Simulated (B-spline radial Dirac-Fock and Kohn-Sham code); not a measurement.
**Core and valence levels of Rn¹⁷⁺**

System: radon as Rn¹⁷⁺ in the configuration 1s2 2s2 2p6 3s2 3p6 3d10 4s2 4p6 4d10 4f14 5s2 5p6 5d1; nuclear rms radius 5.6915 fm (A = 222).

Level of theory: relaxed Dirac-Fock hole states (ΔSCF) with Breit and QED corrections and a finite nucleus; a B-spline atomic structure program. The model has no electron correlation. Energies are counted from the vacuum level.

All terms are in eV, carry their sign (relaxation lowers the binding energy) and add up to the binding energy; ⟨r⟩ is the mean radius of the orbital in the initial state.

```tsv
subshell	−ε (Koopmans)	relaxation	Gaunt	retardation	QED	binding energy	⟨r⟩ (bohr)
K	99441.0	-89.34	-420.36	40.08	-201.78	98769.5	0.015
L1	18559.2	-50.07	-49.32	3.72	-31.99	18431.6	0.062
L2	17839.5	-55.35	-83.67	8.39	-1.54	17707.3	0.051
L3	15084.6	-50.52	-54.77	12.52	-3.85	14987.9	0.060
M1	4893.9	-24.85	-9.51	0.69	-7.52	4852.7	0.162
M2	4569.6	-26.20	-16.31	1.39	-0.57	4527.9	0.153
M3	3938.5	-23.62	-10.28	2.48	-1.00	3906.1	0.170
M4	3417.9	-26.91	-7.32	0.71	0.55	3385.0	0.148
M5	3286.9	-26.03	-5.11	0.77	0.21	3256.7	0.153
N1	1471.2	-7.44	-2.19	0.17	-1.94	1459.8	0.355
N2	1327.0	-7.51	-3.77	0.32	-0.10	1315.9	0.356
N3	1165.6	-6.24	-2.19	0.59	-0.22	1157.5	0.389
N4	931.4	-6.43	-1.22	0.11	0.16	924.0	0.389
N5	900.9	-6.05	-0.71	0.13	0.08	894.4	0.400
N6	595.6	-6.49	0.03	-0.05	0.13	589.2	0.396
N7	588.2	-6.29	0.25	-0.05	0.10	582.3	0.401
O1	550.0	-0.88	-0.55	0.04	-0.49	548.1	0.740
O2	489.7	-0.87	-0.88	0.07	-0.02	488.0	0.767
O3	450.0	-0.68	-0.51	0.15	-0.04	448.9	0.826
O4,5	363.5	-0.48	-0.17	0.03	0.03	362.9	0.916
```

For the deepest level, K (1s), the Breit terms make up -0.385 % of the binding energy, QED -0.204 % and orbital relaxation -0.090 %.

Going to the tabulated ground configuration of the next ion removes an electron from O4,5 (5d), computed at 362.9 eV. NIST lists 367 ± 3 eV as the ionisation energy of this species (theoretical), +4.09 eV from the computed value. Where a p, d or f shell is open in either ion the computed value averages over both j values and all terms, while the table refers to the lowest levels; that difference holds spin-orbit splitting (largest in heavy or highly charged ions), term energies where several electrons share open shells, and correlation, and it can reach 10 % or more.
